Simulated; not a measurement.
ClH₆O₂ScSi₂, SMILES `[SiH3][O][Sc]([Cl])[O][SiH3]`. Total charge 0; spin multiplicity 1.

```xyz
12

Si   -1.928   -2.149    0.837
O    -1.073   -1.236   -0.218
Sc   -0.062   -0.145   -1.351
Cl   -0.161   -0.392   -3.648
O     1.033    1.150   -0.566
Si    1.973    2.258    0.185
H    -2.399   -3.395    0.176
H    -3.107   -1.384    1.325
H    -1.076   -2.514    2.000
H     2.014    3.516   -0.607
H     3.356    1.731    0.331
H     1.429    2.560    1.536
```

Problem. List the harmonic frequencies (cm⁻¹, unscaled) at PBE0-D4/def2-TZVP. (Best estimate.)

Solution. Computed: 14i, 10i, 28, 35, 47, 98, 124, 150, 179, 335, 487, 507, 724, 727, 728, 731, 948, 952, 953, 955, 956, 988, 1030, 1063, 2215, 2216, 2217, 2218, 2221, 2222.

Wall time of a run on this molecule: PBE0-D4/def2-TZVP vibrational analysis, 4.3 min. It ran on one NVIDIA H100 GPU, with 2 threads (processor not recorded). Shared GPU; development build.
